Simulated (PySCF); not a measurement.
The PySCF input:
```python
from pyscf import gto, scf, dft

mol = gto.M(
    atom='''
Ge   -0.311055   -0.051262   -0.327870
C    -1.024931    2.150125   -0.058735
C    -1.080026   -1.046095    0.876349
C     1.598907   -0.132371   -0.199994
C     2.323606   -0.826730    0.651313
H    -0.787927   -0.171268   -1.694879
H    -2.046877    1.905482    0.015680
H    -0.567312    2.496344   -0.672251
H    -0.356784    2.375596    1.058916
H    -0.759153   -2.070981    0.745690
H    -0.857169   -0.978959    1.941156
H    -2.167498   -0.995487    0.811315
H     2.367065    0.296896   -1.016036
H     1.849004   -1.429116    1.383223
H     3.490866   -0.857534    0.528149
''',
    basis='sto-3g',
    charge=0,
    spin=0,
    verbose=4,
)

mf = dft.RKS(mol)
mf.xc = 'pbe'
mf.kernel()
g = mf.nuc_grad_method()
grad = g.kernel()
```

Question: What is the computed total energy (PBE/STO-3G, gradient (PySCF))?

Answer: -2208.8298 Eh

Question: Give the Mulliken (on the basis functions themselves) charges in atom order at the level PBE/STO-3G, gradient.

Answer: Ge1 0.52, C2 -0.36, C3 -0.45, C4 -0.21, C5 -0.17, H6 -0.07, H7 0.10, H8 0.12, H9 0.05, H10 0.09, H11 0.09, H12 0.09, H13 0.06, H14 0.07, H15 0.07

Question: What is the computed number of basis functions (PBE/STO-3G, gradient)?

Answer: 48

Question: What HOMO-LUMO gap does PBE/STO-3G, gradient give?

Answer: 5.06 eV
